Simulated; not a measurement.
Fe I, 26 electrons, occupied as [Ar] 3d6 4s2.

Calculated with a radial shooting solver on a logarithmic mesh with Libxc functionals: Dirac Kohn-Sham, LDA (Slater exchange, Perdew-Wang correlation), spin-unpolarised, spherical densities, finite nucleus; open shells fill j = l - 1/2 first; Fermi nuclear charge, rms radius 3.7377 fm.

Energy parts (hartree):
total: -1270.21965
kinetic: 1287.28224
electron-nucleus: -3042.43430
Hartree: 538.20928
exchange-correlation: -53.27688

Orbitals (lengths in bohr, moments of r in powers of bohr; <r^-3> diverges for s and p1/2):
orbital  occ.  eigenvalue (hartree)  <r^-3>     <r^2>  small-component weight
1s1/2       2             -256.5695       -  0.004610                8.72e-03
2s1/2       2             -30.04487       -   0.08447                1.60e-03
2p1/2       2             -25.94525       -   0.06726                1.58e-03
2p3/2       4             -25.48774   468.4   0.06889                1.56e-03
3s1/2       2              -3.43435       -    0.7627                3.49e-04
3p1/2       2              -2.23875       -    0.8589                3.10e-04
3p3/2       4              -2.18168   58.79    0.8784                3.04e-04
3d3/2       4              -0.28718   4.987     1.752                1.89e-04
3d5/2       2              -0.28157   4.890     1.776                1.88e-04
4s1/2       2              -0.20134       -     10.24                3.14e-05
4p1/2       0              -0.05374       -     22.17                1.47e-05
4p3/2       0              -0.05199   1.816     22.73                1.43e-05
5s1/2       0              -0.00110       -     427.9                1.49e-06

The highest occupied level is 4s1/2 at -5.479 eV. The density falls to 0.001 e/bohr^3 at r = 4.45 bohr. The electron density at the nucleus is 1.501e+04 e/bohr^3.

The run behind this took 0.11 s on one thread (processor not recorded).
